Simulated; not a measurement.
Someone proposes this structure and relaxes it. GeH2, start shape: bent 120.

```xyz
3

Ge     0.0000     0.0000    -0.5098
H      1.3244     0.0000     0.2549
H     -1.3244     0.0000     0.2549
```
Charge 0, spin multiplicity 1.

Level of theory: frozen-core CCSD(T)/def2-TZVP, restricted.

After 5 energy evaluations the energy has fallen by 0.51 eV and the intended bonds are there, in a shape that is bent, 92°. The end point (C2v): minimum.

Final distances Ge1–H2 1.587 Å, Ge1–H3 1.587 Å; angles at Ge1 92°.

The log notes that the restricted HF determinant, a minimum among restricted ones, is lowered by spin polarisation, as is common in HF with low-lying triplets, stretched bonds or diradicals. Bonds are judged by distance (1.2 times the sum of covalent radii, 1.32 for bridging hydrogen, 1.5 where pieces are held stiffly; atoms across a flat four-ring of two O, N, S or halogen bridges, and doubly bridged s-block atoms, are not joined).
